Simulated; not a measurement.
**Energy profile**

The step: C₂H₇AlO₂ ([CH3][O][AlH][O][CH3]) → CH₃AlO ([CH2]1[O][AlH]1) + CH₄O ([CH3][OH]) (still joined by a long Al–O bond); bonds formed: Al1–C5, O2–H6; bonds broken: C5–H6; bonds weakened to dative contacts: Al1–O2 (atoms numbered as in the saddle structure below).

Al1  (-0.796, -0.355, -1.113)
O2  (0.810, -0.612, -0.189)
C3  (0.962, -1.089, 1.145)
O4  (-1.769, 0.699, -0.174)
C5  (-0.627, 1.545, -0.563)
H6  (0.636, 0.492, -0.313)
H7  (-1.107, -1.387, -2.251)
H8  (1.979, -0.888, 1.484)
H9  (0.245, -0.606, 1.815)
H10  (0.792, -2.167, 1.151)
H11  (-0.907, 2.299, -1.303)
H12  (-0.218, 2.069, 0.310)
(Å)

Electronic energies by CCSD(T) at an estimated basis limit (MP2 extrapolated from triple and quadruple zeta, plus CCSD(T) − MP2 in triple zeta), on PBE0-D4/def2-TZVP structures; C2H7AlO2, closed shell; no counterpoise correction. Computed with an electronic-structure code (basis: def2-TZVPP and def2-QZVPP); correlated methods freeze the cores. Extrapolation: Hartree–Fock as exp(−7.88 √X), correlation as X^−2.97.

Q: Give the profile in kcal/mol, counted from the start structure. (To be estimated.)

A: Computed:
```json
{"point": "start structure", "kcal/mol": "0.00"}
{"point": "saddle", "kcal/mol": "68.94"}
{"point": "end structure", "kcal/mol": "58.00"}
{"point": "separated: CH3AlO (linked as [CH2]1[O][AlH]1; Al1, O4, C5, H7, H11, H12; singlet) + CH4O (linked as [CH3][OH]; O2, C3, H6, H8, H9, H10; singlet)", "kcal/mol": "85.38"}
```

T1 diagnostic: at most 0.017.

For scale, one of the runs: CCSD(T)/def2-TZVPP, 264 basis functions, launched by `dft run in.yaml --threads 8 --pin off --events-out ev --progress --plain --max-ram 19148MiB`. Time: 78 s of wall clock on 8 CPU threads of an Arm Neoverse V2; the host was shared. Peak host memory: 6.6 GiB.
